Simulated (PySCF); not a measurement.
An unknown shows these calculated signals:

1H NMR (600 MHz, computed): δ 8.70 (m, 1H), 8.55 (m, 1H), 5.14 (s, 2H), 4.32 (sept, 1H), 1.34 (d, 6H).

13C{1H} NMR (computed): δ 169.1 (CH2), 71.4 (CH), 28.1 (CH3).

Method: GFN2-xTB geometry, shielding tensors at PBE0/pcSseg-1 (GIAO), in PySCF 2.14.0 with density-fitted response routines (no relativistic terms, rapidly exchanging positions averaged, no solvent model, single conformer).

Shifts are taken against calculated references (same method and geometry level): 1H and 13C vs TMS.

Question: Which of these does the molecule contain: an OH group, a tert-butyl group, a (CH3)2CH unit, a vinyl group CH=CH2, a Si–H bond?

Answer: 
- An OH group: no.
- A tert-butyl group: no.
- A (CH3)2CH unit: yes (δC 28.1, 71.4; δH 1.34 (d), 4.32 (sept)).
- A vinyl group CH=CH2: no.
- A Si–H bond: yes (δH 5.14 (s)).

The data belong to SMILES C=N[SiH2]OC(C)C, C4H11NOSi; they needn't prove each group on their own.

Carbon signals by region: 1 in the far downfield region (above 160 ppm), 1 at 50–100 ppm, 1 below 50 ppm. Above 160 ppm: 169.1, C=N carbon.

Shifts are as computed. Against solution values, carbons near 30 ppm lie about +3 ppm off and those near 130 ppm about +5 ppm. Of 1211 compounds with measured shifts, 218 miss one by over three times the rms of a fit or turn the order of signals round; such compounds aren't used in these exercises. No couplings were computed; multiplicities are counted from neighbouring protons, with m where these are inequivalent, close in shift, in a saturated or five-membered ring or joined by F or P, and br s for small geminal =CH2 splittings.

Run time: the PBE0/pcSseg-1 NMR shielding run behind this (18 atoms in its input) took 49 s of wall time on one thread of Arm Neoverse N1, with a peak memory of 0.82 GiB. The host was shared with other jobs, which can slow a run.
